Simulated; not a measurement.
All-electron atom: Po48+ in [Kr]. Calculated with a radial shooting solver on a logarithmic mesh with Libxc functionals: scalar-relativistic Kohn-Sham, exchange-only LDA, spin-polarised, spherical densities, point nucleus.

Normalised radial functions P(r) = r R(r), r in bohr:

| r | 4p |
|---|---|
| 0.001088 | 0.0101 |
| 0.001373 | 0.0148 |
| 0.001745 | 0.0218 |
| 0.002218 | 0.0322 |
| 0.00282 | 0.0474 |
| 0.003585 | 0.0695 |
| 0.004521 | 0.1001 |
| 0.005747 | 0.1447 |
| 0.007306 | 0.2069 |
| 0.009287 | 0.2909 |
| 0.01181 | 0.3998 |
| 0.01489 | 0.5280 |
| 0.01893 | 0.6751 |
| 0.02406 | 0.8132 |
| 0.03059 | 0.8978 |
| 0.03889 | 0.8630 |
| 0.04904 | 0.6474 |
| 0.06234 | 0.1957 |
| 0.07925 | -0.4354 |
| 0.1007 | -1.0379 |
| 0.1281 | -1.2682 |
| 0.1628 | -0.8225 |
| 0.2053 | 0.2237 |
| 0.261 | 1.4298 |
| 0.3318 | 2.0248 |
| 0.4218 | 1.7000 |
| 0.5363 | 0.9025 |
| 0.6763 | 0.3034 |
| 0.8597 | 0.0546 |
| 1.093 | 0.0047 |

4p: eigenvalue -2761.2 eV, 2 radial nodes at r = 0.0675, 0.197 bohr, <r> = 0.346 bohr, 90 % of the charge inside 0.494 bohr.

The run behind this took 0.19 s on one thread (processor not recorded).
